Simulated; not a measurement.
bismuth atom (Bi), quartet (core potentials on Bi). Base run: R2SCAN/def2-SV(P).

Geometry (Å):
```xyz
1

Bi     0.0000     0.0000     0.0000
```
Charge 0, spin multiplicity 4.
Orbitals are unrestricted.
All else is at the program's defaults.
Base energy -214.71364 Eh.

The base run was repeated with changes; each row names its change, and settings that it needs were set with it.

| change | ΔE vs base (eV) | <S^2> |
|---|---|---|
| base | 0.00 | 3.754 |
| charge = -1; multiplicity = 1 | [?] | 0.000 |
| charge = 0; multiplicity = 6; reference = restricted open-shell | 17.26 | 8.750 |
| charge = 2; multiplicity = 4; reference = restricted open-shell | [?] | 3.750 |
| charge = 1; multiplicity = 1 | 10.32 | 0.000 |
| charge = 0; multiplicity = 8 | [?] | [?] |
| charge = 0; multiplicity = 8; reference = restricted open-shell | 53.95 | 15.750 |
| charge = 0; multiplicity = 2; reference = restricted open-shell | [?] | 0.750 |
| charge = 0; multiplicity = 6 | 17.17 | 8.755 |
| charge = 0; multiplicity = 2 | 0.65 | 1.758 |
| charge = 1; multiplicity = 3 | 8.78 | 2.004 |
| charge = 2; multiplicity = 4 | 34.17 | 3.753 |
| reference = restricted open-shell | 0.05 | 3.750 |

Some entries are withheld; supply them.


- charge = -1; multiplicity = 1, ΔE vs base (eV): 1.07
- charge = 2; multiplicity = 4; reference = restricted open-shell, ΔE vs base (eV): 34.23
- charge = 0; multiplicity = 8, ΔE vs base (eV): 53.90
- charge = 0; multiplicity = 8, <S^2>: 15.753
- charge = 0; multiplicity = 2; reference = restricted open-shell, ΔE vs base (eV): 1.80

All states are at the same geometry, so the differences are vertical. Spin–orbit coupling, which is large in Bi, is left out. The sextet and octet put electrons beyond the 6p shell (the octet also opens a shell below 6s), so their energies depend strongly on this small basis. Another spin state of an ion may lie lower: the anion was run only as a singlet, while Hund's rule gives a triplet. Anions depend strongly on diffuse functions, and one that lies above the neutral species isn't bound at this level. A row whose <S^2> is well above S(S+1) is a mixture of spin states.
